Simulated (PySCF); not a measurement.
An unknown is described by computed data only.

Formula: C5H7F3O.

- 1H NMR: chemical shifts (computed TMS as zero) by class: 4.76 (1 H), 4.46 (1 H), 3.68 (1 H), 2.58 (1 H), 1.23 (3 H) ppm [GIAO PBE0/pcSseg-1]
- 13C NMR: chemical shifts (computed TMS as zero) by class: 136.5 (1 C), 104.6 (1 C), 74.4 (1 C), 43.8 (1 C), 16.1 (1 C) ppm [GIAO PBE0/pcSseg-1]
- Polarisability: 63.6 au [B3LYP/def2-SVPD]
- Dipole: 4.39 D [B3LYP/def2-SVPD]
- NMR, other nuclei: isotropic shieldings of nuclei other than C and H, by class: 206 (1 O), 257 (1 F), 265 (1 F), 393 (1 F) ppm [GIAO PBE0/pcSseg-1]
- UV, first state: lowest singlet excitation: 8.03 eV (154 nm, f = 0.006) [TDDFT B3LYP/def2-SVPD]
- Rotational structure: rotational constants A, B, C: 2.404, 1.447, 1.142 GHz [GFN2-xTB]

Electronic properties: PySCF, gas phase, density fitting. Levels stand in brackets. Geometry: GFN2-xTB, one conformer, isolated molecule. NMR values are class means; diastereotopic atoms form classes of their own.

Question: What is the compound? Reason from the data.

Answer: Numbering: `[CH3:1][C@@H:2]1[CH2:3][O:4][C:5]([F:6])([F:7])[C@H:8]1[F:9]`. Its formula, C5H7F3O, gives 1 degree of unsaturation: 1 ring and 0 π bonds in the structure found. 5 carbons fall into 5 classes; from least to most shielded: CF2 carbon [C5] (136.5 ppm), sp3 C–F carbon [C8] (104.6 ppm), ring sp3 carbon bound to oxygen [C3] (74.4 ppm), sp3 CH carbon [C2] (43.8 ppm), methyl carbon [C1] (16.1 ppm). Hydrogen classes from least to most shielded: 1 H on an sp3 C–F carbon, C8 (4.76 ppm), 1 H on an sp3 carbon bound to oxygen, C3 (4.46 ppm), 1 H on an sp3 carbon bound to oxygen, C3 (3.68 ppm), 1 H on an sp3 CH carbon, C2 (2.58 ppm), 3 H on a methyl carbon, C1 (1.23 ppm, a mean of values up to 0.9 ppm apart in this geometry). The other shieldings belong to: 206 ppm, cyclic ether oxygen [O4]; 257 ppm, fluorine of a CF2 group [F6]; 265 ppm, fluorine of a CF2 group [F7]; 393 ppm, alkyl fluorine [F9]. The optimised geometry has point group C1 and is an asymmetric top. Structure: `C1(F)(F)OC[C@H]([C@@H]1F)C`. Computed isomers that give other values at the same levels: `COCCC(F)=C(F)F` (13C chemical shifts (computed TMS as zero) by class: 167.9 (1 C), 136.3 (1 C), 71.5 (1 C), 61.5 (1 C), 33.2 (1 C) ppm); `C=C(CO)C(F)(F)CF` (13C chemical shifts (computed TMS as zero) by class: 151.1 (1 C), 129.1 (1 C), 126.9 (1 C), 89.2 (1 C), 67.8 (1 C) ppm); `C=COCCC(F)(F)F` (13C chemical shifts (computed TMS as zero) by class: 159.9 (1 C), 135.4 (1 C), 87.8 (1 C), 62.6 (1 C), 39.0 (1 C) ppm). The assignments are read from this structure; whether some other isomer fits the data as well wasn't checked. The mirror image fits equally.

Wall times with 16 atoms in the input: PBE0/pcSseg-1 NMR shielding (4 runs), 22 to 64 s each; TDDFT B3LYP/def2-SVPD, 1.9 min. They ran on one thread of Arm Neoverse N1 or Arm Neoverse V2 (where recorded). Each time covers all that its run computed. Some hosts were shared with other jobs, which can slow a run.
